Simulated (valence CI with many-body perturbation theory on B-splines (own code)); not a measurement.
**Energy levels of No70+**

Method: valence CI with perturbative core correlation (CI+MBPT): four valence electrons over a frozen Dirac-Fock core [Ar] 3d10, radial functions for each j: 9 s, 9 p, 8 d, 6 f, 3 g, 1 h, with the one-electron correlation potential Σ1 (screened to all orders), the two-electron term Σ2, the three-electron term Σ3, Breit, model QED; selected single and double excitations, second order for the rest, scaled by the run's own slope (own B-spline code, finite nucleus).

No measured spectrum was set against this ion. As an estimate, large intervals hold to a few tenths of a per cent, small ones and those within an open d or f shell to about a per cent.

Levels 1 to 33 of 33, with energies above the lowest level, (4s^2 4p1/2^2) J=0. "Leading %" is the weight of the configuration and term that name the level; weights of strongly mixed levels are sums over their largest components and can fall short, so below about 35 % the name and the second component can differ from the true leading terms, or belong to a minority configuration. In the jj column 3d3/2^4 stands for four electrons in 3d with j = 3/2. Lifetimes count E1, E2, E3, M1 and M2 decay at the calculated energies, and are blank where another channel may lead or the interval is too uncertain; long ones can be off by a factor of two.

```csv
No.,Configuration,Term,J,E (eV),Leading %,Lifetime,g,Leading jj
1,4s2 4p2,3P,0,0.0,68,,,4s^2 4p1/2^2 (100 %)
2,4s2 4p2,3P,1,546.4,100,1.07 ns,1.491,4s^2 4p1/2 4p3/2 (100 %)
3,4s2 4p2,1D,2,552.8,66,6.68 ns,1.158,4s^2 4p1/2 4p3/2 (100 %)
4,4s 4p3,3P°,2,725.5,49,13.5 ps,1.506,4s 4p1/2^2 4p3/2 (99 %)
5,4s 4p3,3D°,1,747.7,30,155 fs,1.114,4s 4p1/2^2 4p3/2 (94 %)
6,4s2 4p 4d,3F°,2,802.1,75,18.0 ps,0.752,4s^2 4p1/2 4d3/2 (100 %)
7,4s2 4p 4d,3D°,1,833.0,48,45.6 fs,0.842,4s^2 4p1/2 4d3/2 (94 %)
8,4s2 4p 4d,3P°,2,925.1,47,660 fs,1.282,4s^2 4p1/2 4d5/2 (99 %)
9,4s2 4p 4d,3F°,3,927.1,48,829 fs,1.102,4s^2 4p1/2 4d5/2 (99 %)
10,4s 4p2 4d,3D,1,983.2,47,6.23 ps,0.467,4s 4p1/2^2 4d3/2 (100 %)
11,4s 4p2 4d,3D,2,989.7,30,6.16 ps,1.110,4s 4p1/2^2 4d3/2 (99 %)
12,4s 4p2 4d,3D,3,1102.0,38,810 fs,1.331,4s 4p1/2^2 4d5/2 (98 %)
13,4s2 4p2,3P,2,1104.4,65,141 ps,1.316,4s^2 4p3/2^2 (98 %)
14,4s 4p2 4d,3D,2,1114.9,25,750 fs,1.039,4s 4p1/2^2 4d5/2 (98 %)
15,4s2 4p2,1S,0,1119.0,67,238 ps,,4s^2 4p3/2^2 (99 %)
16,4s2 4p 4f,3G,3,1196.8,73,1.03 ps,0.814,4s^2 4p1/2 4f5/2 (100 %)
17,4s2 4p 4f,3F,2,1207.4,45,1.06 ps,0.877,4s^2 4p1/2 4f5/2 (99 %)
18,4s2 4p 4f,3D,3,1237.0,53,1.56 ps,1.194,4s^2 4p1/2 4f7/2 (98 %)
19,4s2 4p 4f,3G,4,1237.5,42,2.01 ps,1.075,4s^2 4p1/2 4f7/2 (100 %)
20,4s 4p3,3D°,2,1263.7,49,379 fs,1.551,4s 4p1/2 4p3/2^2 (98 %)
21,4s 4p3,3D°,3,1278.4,98,457 fs,1.318,4s 4p1/2 4p3/2^2 (98 %)
22,4s 4p3,3P°,0,1286.9,95,207 fs,,4s 4p1/2 4p3/2^2 (95 %)
23,4s 4p3,3P°,1,1300.1,39,118 fs,1.302,4s 4p1/2 4p3/2^2 (95 %)
24,4s 4p3,1D°,2,1301.2,70,88.1 fs,1.083,4s 4p1/2 4p3/2^2 (92 %)
25,4s 4p3,3S°,1,1304.0,33,69.3 fs,1.332,4s 4p1/2 4p3/2^2 (99 %)
26,4s2 4p 4d,3D°,2,1374.5,46,54.5 fs,1.031,4s^2 4p3/2 4d3/2 (87 %)
27,4s2 4p 4d,3F°,3,1376.6,50,78.4 fs,1.071,4s^2 4p3/2 4d3/2 (98 %)
28,4s2 4p 4d,3P°,0,1377.7,95,64.2 fs,,4s^2 4p3/2 4d3/2 (95 %)
29,4s2 4p 4d,3P°,1,1377.8,53,60.7 fs,1.088,4s^2 4p3/2 4d3/2 (95 %)
30,4s 4p2 4f,3F°,2,1379.4,42,405 fs,0.665,4s 4p1/2^2 4f5/2 (94 %)
31,4s 4p2 4f,3F°,3,1381.6,30,951 fs,1.054,4s 4p1/2^2 4f5/2 (98 %)
32,4s 4p2 4f,3F°,4,1415.7,39,1.77 ps,1.248,4s 4p1/2^2 4f7/2 (100 %)
33,4s 4p2 4f,3F°,3,1421.8,25,1.56 ps,1.012,4s 4p1/2^2 4f7/2 (98 %)
```

The ionisation energy to 4s2 4p 2P°_1/2 of the next ion comes out as 5753.8 eV (NIST: 5750 ± 60 eV (theoretical)). All 33 levels together are meant to be complete up to 1436.9 eV.

Cost: the run behind this took 48 s of wall time on one thread of Arm Neoverse V1. The host was shared with other jobs, which can slow a run.
